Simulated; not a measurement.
**Nudged elastic band run: ClF$_{2}$GeH$_{3}$**

Input:

```yaml
crystal:
  periodic: [false, false, false]
  atoms:
    - { symbol: Ge, position_ang: [0.278872, 0.159899, 0.031668] }
    - { symbol: H, position_ang: [0.843479, 0.485445, 1.426024] }
    - { symbol: F, position_ang: [1.604997, -0.400668, -0.958455] }
    - { symbol: H, position_ang: [-0.511547, 1.196338, -0.786758] }
    - { symbol: F, position_ang: [-0.735675, -1.288621, 0.188771] }
    - { symbol: Cl, position_ang: [-2.642741, 0.387745, 1.868273] }
    - { symbol: H, position_ang: [-2.146186, -0.646238, 1.232477] }
basis:
  gaussian: { orbitals: def2-SVP }
hamiltonian:
  xc: pbe
neb:
  order_check: false
  images: 1
  f_tol: 0.05
  max_iterations: 60
  climbing: false
  final_atoms:
    - { symbol: Ge, position_ang: [-0.67500887, -0.41242993, -0.40658005] }
    - { symbol: H, position_ang: [0.51118843, 1.30488807, 2.31762595] }
    - { symbol: F, position_ang: [0.84932248, -1.03857287, 0.14942745] }
    - { symbol: H, position_ang: [-0.57619129, 1.09657991, -0.67762798] }
    - { symbol: F, position_ang: [-1.0051264, -1.27032467, -1.8833991] }
    - { symbol: Cl, position_ang: [-2.18884545, -0.9433297, 1.01673004] }
    - { symbol: H, position_ang: [-0.22413989, 1.15708919, 2.48582369] }
  initial_path:
    images:
      - { positions_ang: [[0.278872, 0.159899, 0.031668], [0.843479, 0.485445, 1.426024], [1.604997, -0.400668, -0.958455], [-0.511547, 1.196338, -0.786758], [-0.735675, -1.288621, 0.188771], [-2.642741, 0.387745, 1.868273], [-2.146186, -0.646238, 1.232477]] }
      - { positions_ang: [[-0.05383301, -0.08461124, -0.04792205], [0.17101744, 0.19008565, 1.81862126], [1.4522992, -0.2406674, -0.77581642], [-0.8010737, 1.12547199, -0.66144582], [-0.94700496, -1.48287163, -0.30397403], [-2.33328446, 0.1437559, 1.00190302], [-0.79692152, 0.24273673, 1.97063403]] }
      - { positions_ang: [[-0.67500887, -0.41242993, -0.40658005], [0.51118843, 1.30488807, 2.31762595], [0.84932248, -1.03857287, 0.14942745], [-0.57619129, 1.09657991, -0.67762798], [-1.0051264, -1.27032467, -1.8833991], [-2.18884545, -0.9433297, 1.01673004], [-0.22413989, 1.15708919, 2.48582369]] }
```

Run as:

```bash
$ dft run input.yaml --threads 2 --pin off --max-ram 3072MiB --backend cpu --events-out ev --progress --plain --runs-dir out
```

Output, in part (warnings, iteration lines, the closing report on the highest movable image, with atoms numbered from 0):

```
NEB end point (image 0): max|allowed force component| = 9.472e-3 eV/Å (the criterion of neb.relax_end_points is 1.000e-2)
NEB end point (image 2): max|allowed force component| = 8.769e-3 eV/Å (the criterion of neb.relax_end_points is 1.000e-2)
NEB iter   1: max|band force component| = 3.491e0 eV/Å  barrier→ = 2.8491 eV  barrier← = 3.1706 eV  Δτ_max = 0.2000 Å  (76 SCF iters)
NEB iter   2: max|band force component| = 2.405e0 eV/Å  barrier→ = 2.1036 eV  barrier← = 2.4252 eV  Δτ_max = 0.1872 Å  (35 SCF iters)
NEB iter   3: max|band force component| = 1.023e0 eV/Å  barrier→ = 1.6938 eV  barrier← = 2.0154 eV  Δτ_max = 0.2000 Å  (35 SCF iters)
NEB iter   4: max|band force component| = 8.567e-1 eV/Å  barrier→ = 1.4833 eV  barrier← = 1.8049 eV  Δτ_max = 0.2000 Å  (35 SCF iters)
NEB iter   5: max|band force component| = 9.124e-1 eV/Å  barrier→ = 1.3199 eV  barrier← = 1.6414 eV  Δτ_max = 0.0988 Å  (35 SCF iters)
NEB iter   6: max|band force component| = 4.924e-1 eV/Å  barrier→ = 1.1394 eV  barrier← = 1.4609 eV  Δτ_max = 0.1933 Å  (30 SCF iters)
NEB iter   7: max|band force component| = 1.044e0 eV/Å  barrier→ = 0.8676 eV  barrier← = 1.1892 eV  Δτ_max = 0.0986 Å  (34 SCF iters)
NEB iter   8: max|band force component| = 7.044e-1 eV/Å  barrier→ = 0.6790 eV  barrier← = 1.0005 eV  Δτ_max = 0.0982 Å  (29 SCF iters)
NEB iter   9: max|band force component| = 6.316e-1 eV/Å  barrier→ = 0.5082 eV  barrier← = 0.8297 eV  Δτ_max = 0.0983 Å  (29 SCF iters)
NEB iter  10: max|band force component| = 4.001e-1 eV/Å  barrier→ = 0.3353 eV  barrier← = 0.6569 eV  Δτ_max = 0.0978 Å  (29 SCF iters)
NEB iter  11: max|band force component| = 3.933e-1 eV/Å  barrier→ = 0.1927 eV  barrier← = 0.5143 eV  Δτ_max = 0.1931 Å  (29 SCF iters)
NEB iter  12: max|band force component| = 3.140e-1 eV/Å  barrier→ = 0.0000 eV  barrier← = 0.3216 eV  Δτ_max = 0.1928 Å  (29 SCF iters)
NEB iter  13: max|band force component| = 3.180e-1 eV/Å  barrier→ = 0.0000 eV  barrier← = 0.3216 eV  Δτ_max = 0.1700 Å  (28 SCF iters)
NEB iter  14: max|band force component| = 2.240e-1 eV/Å  barrier→ = 0.0000 eV  barrier← = 0.3216 eV  Δτ_max = 0.0684 Å  (28 SCF iters)
NEB iter  15: max|band force component| = 1.348e-1 eV/Å  barrier→ = 0.0000 eV  barrier← = 0.3216 eV  Δτ_max = 0.1995 Å  (28 SCF iters)
NEB iter  16: max|band force component| = 2.005e-1 eV/Å  barrier→ = 0.0000 eV  barrier← = 0.3216 eV  Δτ_max = 0.0960 Å  (29 SCF iters)
NEB iter  17: max|band force component| = 9.740e-2 eV/Å  barrier→ = 0.0000 eV  barrier← = 0.3216 eV  Δτ_max = 0.0164 Å  (25 SCF iters)
NEB iter  18: max|band force component| = 5.848e-2 eV/Å  barrier→ = 0.0000 eV  barrier← = 0.3216 eV  Δτ_max = 0.0679 Å  (27 SCF iters)
NEB iter  19: max|band force component| = 2.024e-2 eV/Å  barrier→ = 0.0000 eV  barrier← = 0.3216 eV  Δτ_max = 0.0000 Å  (53 SCF iters)
Total energy: -74491.02471521 eV, -2737.4946664540 hartree
Atom 0 at     0.278872     0.159899     0.031668 Å, force     0.005050     0.007528     0.009472 eV/Å
Atom 1 at     0.843479     0.485445     1.426024 Å, force    -0.003049     0.001305    -0.003953 eV/Å
Atom 2 at     1.604997    -0.400668    -0.958455 Å, force     0.001494     0.001414    -0.004203 eV/Å
Atom 3 at    -0.511547     1.196338    -0.786758 Å, force     0.003019    -0.003602     0.000486 eV/Å
Atom 4 at    -0.735675    -1.288621     0.188771 Å, force    -0.007751    -0.007925    -0.004084 eV/Å
Atom 5 at    -2.642741     0.387745     1.868273 Å, force    -0.001883     0.001646    -0.000912 eV/Å
Atom 6 at    -2.146186    -0.646238     1.232477 Å, force     0.003121    -0.000367     0.003195 eV/Å
Dipole moment:     0.073860     0.272961     0.041542 e Å
```

The run converged. The highest image is an end point: on this band no image between the ends rises above it. So few images can step over the top or miss a turn of the path. The orbitals stay closed-shell, which can raise the energy where a bond breaks towards radicals; this wasn't checked here.

Final band (atoms are numbered from 1 in the order of the input):

```json
{"image": "0", "path coordinate (Å)": "0.00", "energy (kcal/mol)": "0.0", "Ge1–H2 (Å)": "1.54", "Cl6–H7 (Å)": "1.31", "Ge1–Cl6 (Å)": "3.46"}
{"image": "1", "path coordinate (Å)": "3.95", "energy (kcal/mol)": "-7.2", "Ge1–H2 (Å)": "3.32", "Cl6–H7 (Å)": "3.20", "Ge1–Cl6 (Å)": "2.14"}
{"image": "2", "path coordinate (Å)": "7.91", "energy (kcal/mol)": "-7.4", "Ge1–H2 (Å)": "3.43", "Cl6–H7 (Å)": "3.23", "Ge1–Cl6 (Å)": "2.14"}
```

Run time: 21 s on 2 threads of Intel(R) Xeon(R) Platinum 8488C (Sapphire Rapids), with other jobs on the host, peak memory 0.16 GiB.
